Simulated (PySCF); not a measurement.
**Md⁹⁵⁺: ionisation energy**

Md⁹⁵⁺ [He] 2s2 2p2 (3P) → Md⁹⁶⁺ [He] 2s2 2p1 (2P), as a difference of total energies. Calculation: PySCF 2.14, in an even-tempered Gaussian basis (17 s from 91 bohr⁻², ratio 2.2; 13 p from 120 bohr⁻², ratio 2.2; 5 d from 430 bohr⁻², ratio 2.4; 5 f from 650 bohr⁻², ratio 2.4; 4 g from 970 bohr⁻², ratio 2.4); the spin-free X2C one-electron Hamiltonian (Gaussian nucleus). Correlated levels: nothing frozen; virtual orbitals above 40 to 60 times the deepest correlated orbital energy dropped. The calculations carry no spin-orbit coupling.

```csv
method,ionisation energy (eV)
UHF,34901.3
LDA,34887.9
PBE,34898.2
PBE0,34899.3
r2SCAN,34908.2
M06-L,34905.9
revPBE,34897.4
MP2 (all electrons),34901.9
SCS-MP2 (all electrons),34901.6
```

Spin-orbit coupling is strong in these open shells (close to jj coupling). The scalar numbers leave it out and a first-order estimate fails, so it can dominate the gap to the real levels.

For this ion Breit and QED terms and the two-electron picture change, all absent here, outweigh the differences among the correlated methods.

For comparison: 39500 ± 400 eV (theoretical estimate listed by NIST; NIST Atomic Spectra Database, ionization energies).
